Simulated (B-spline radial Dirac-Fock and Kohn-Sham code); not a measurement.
# How the binding energies of No add up

System: atomic nobelium, [Rn] 5f13 7s2 7p1 (not the ground configuration); nuclear rms radius 5.8989 fm (A = 259).

These are calculated numbers from a radial B-spline solver; the model is multi-electron Dirac-Fock with separately optimised hole states, Breit and Lamb-shift corrections added in first order. Electron correlation is not included. Energies are counted from the vacuum level. Subshells whose hole state is unreliable or did not converge are left out.

All terms are in eV, carry their sign (relaxation lowers the binding energy) and add up to the binding energy; ⟨r⟩ is the mean radius of the orbital in the initial state.

| subshell | −ε (Koopmans) | relaxation | Breit | QED | binding energy | ⟨r⟩ (bohr) |
| --- | --- | --- | --- | --- | --- | --- |
| 1s | 150397.9 | -118.95 | -693.40 | -372.09 | 149213.4 | 0.012 |
| 2s | 29474.6 | -72.42 | -91.21 | -66.10 | 29244.8 | 0.048 |
| 2p1/2 | 28509.5 | -79.17 | -151.45 | -8.97 | 28269.9 | 0.038 |
| 2p3/2 | 22017.6 | -70.58 | -73.28 | -9.42 | 21864.3 | 0.050 |
| 3s | 7776.0 | -43.26 | -18.92 | -15.43 | 7698.4 | 0.125 |
| 3p1/2 | 7332.3 | -45.20 | -31.67 | -2.57 | 7252.9 | 0.117 |
| 3p3/2 | 5783.6 | -40.44 | -14.33 | -2.66 | 5726.1 | 0.138 |
| 3d3/2 | 5101.8 | -44.61 | -13.43 | 0.97 | 5044.7 | 0.118 |
| 3d5/2 | 4810.9 | -43.14 | -8.93 | 0.29 | 4759.1 | 0.124 |
| 4s | 2149.1 | -22.81 | -4.65 | -4.25 | 2117.4 | 0.270 |
| 4p1/2 | 1940.9 | -23.13 | -7.89 | -0.61 | 1909.3 | 0.267 |
| 4p3/2 | 1512.1 | -20.59 | -3.03 | -0.66 | 1487.8 | 0.305 |
| 4d3/2 | 1186.2 | -21.12 | -2.46 | 0.30 | 1162.9 | 0.298 |
| 4d5/2 | 1110.5 | -20.42 | -1.33 | 0.12 | 1088.9 | 0.309 |
| 5s | 521.4 | -11.11 | -1.13 | -1.13 | 508.0 | 0.550 |
| 5p1/2 | 432.5 | -10.79 | -1.88 | -0.13 | 419.7 | 0.566 |
| 5p3/2 | 320.7 | -9.16 | -0.58 | -0.14 | 310.8 | 0.645 |
| 5d3/2 | 188.9 | -8.25 | -0.35 | 0.10 | 180.4 | 0.704 |
| 5d5/2 | 171.9 | -7.77 | -0.10 | 0.06 | 164.1 | 0.732 |
| 5f | 22.57 | -5.24 | 0.14 | 0.06 | 17.54 | 1.016 |
| 6s | 84.02 | -3.34 | -0.20 | -0.22 | 80.26 | 1.212 |
| 6p1/2 | 54.27 | -3.07 | -0.29 | -0.01 | 50.91 | 1.330 |
| 6p3/2 | 34.88 | -2.25 | -0.05 | 0.00 | 32.58 | 1.603 |
| 7s | 8.31 | -0.42 | -0.01 | -0.02 | 7.86 | 3.537 |
| 7p | 3.84 | -0.10 | 0.00 | 0.00 | 3.73 | 5.617 |

For the deepest level, K (1s), the Breit terms make up -0.465 % of the binding energy, QED -0.249 % and orbital relaxation -0.080 %.

Spin-orbit splittings: 2p 6405.7 eV, 3p 1526.8 eV, 3d 285.6 eV, 4p 421.5 eV, 4d 73.98 eV, 5p 108.9 eV, 5d 16.30 eV.
